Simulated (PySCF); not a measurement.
³¹P chemical shifts

Computed data (PySCF): geometry from GFN2-xTB, NMR shieldings at PBE0/pcSseg-1/GIAO. One averaged value for each set of equivalent atoms, one conformer, gas phase, no relativistic terms.

Shieldings were converted by a linear fit to measured shifts: ³¹P (scatter 18.1 ppm rms vs H3PO4, solution or neat liquid). Occasional misses reach two or three times the rms, and more in compound classes unlike the fitted ones.

Question: Give the ³¹P shifts of `COCC[P@@H](=O)C(C)C`.

Answer: 
```tsv
compound	environment	δ (ppm)
COCC[P@@H](=O)C(C)C	phosphorus bonded to 2 C, O, H	14.8
```

Question: Order these by ³¹P shift, lowest first.
A. COC1=C[P@@](C)(=O)C=C1C
B. F[P@TB1](F)(F)(F)F
C. CC(C)(C)c1cc(F)pcn1
D. CC[C@@H](C)[P@](=O)(O)CC

Answer: B (-39.1 ppm, phosphorus bonded to 5 F), A (17.3 ppm, phosphorus bonded to 3 C, O, in a 5-membered ring), D (48.2 ppm, phosphorus bonded to 2 C, 2 O), C (128.8 ppm, phosphorus bonded to 2 C, in a 6-membered ring).

Timing: 5 timed runs behind this (PBE0/pcSseg-1 NMR shielding; inputs of 6 to 24 atoms) took 5.8 s to 3.9 min of wall time each (median 3.2 min), on one thread of AMD EPYC 9R14 (where recorded). Some hosts were shared with other jobs, which can slow a run.
